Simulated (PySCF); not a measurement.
# Relaxation of triplet FmH₂

These are results of UPBE0 in PySCF with Fm Stuttgart RSC 1997 with ECP60, H def2-TZVP; scalar-relativistic core potentials, no spin–orbit coupling; density-fitted integrals, not measurements. A (50,194) grid was used.

A hand-made side-on start, of C2v symmetry, held to at least that symmetry:

```xyz
3
charge 0 multiplicity 3, angstrom
Fm    0.0000    0.0000   -0.0154
H     0.4200    0.0000    1.9704
H    -0.4200    0.0000    1.9704
```

Optimiser trace:
| step | E − E(last) (kJ/mol) | largest gradient (Eh/bohr) |
| --- | --- | --- |
| 0 | 152.13 | 0.06032 |
| 1 | 109.63 | 0.04673 |
| 2 | 81.24 | 0.03193 |
| 3 | 45.75 | 0.01776 |
| 4 | 26.91 | 0.01060 |
| 5 | 14.33 | 0.00604 |
| 6 | 7.17 | 0.00334 |
| 7 | 3.39 | 0.00178 |
| 8 | 1.53 | 0.00093 |
| 9 | 0.64 | 0.00049 |
| 10 | 0.23 | 0.00023 |
| 11 | 0.06 | 0.00011 |
| 12 | 0.00 | 0.00004 |

It ends at C2v with H–H 0.746 Å. The molecule has come apart into Fm + H₂. No frequency check is given, so it may be a saddle point.

Final geometry:
Coordinates in bohr (charge 0 multiplicity 3):
```
Fm    0.0000    0.0000   -3.7004
H     0.7050    0.0000    5.5592
H    -0.7050    0.0000    5.5592
```

With open d or f shells other occupations or spin states may lie lower. The pruned grid is coarse for the open f shell: energies are uncertain by about 2 kJ/mol and soft modes are noisy. With an element this heavy the missing spin–orbit coupling can shift these numbers.

The relaxation took roughly 4 core-minutes on a shared host.
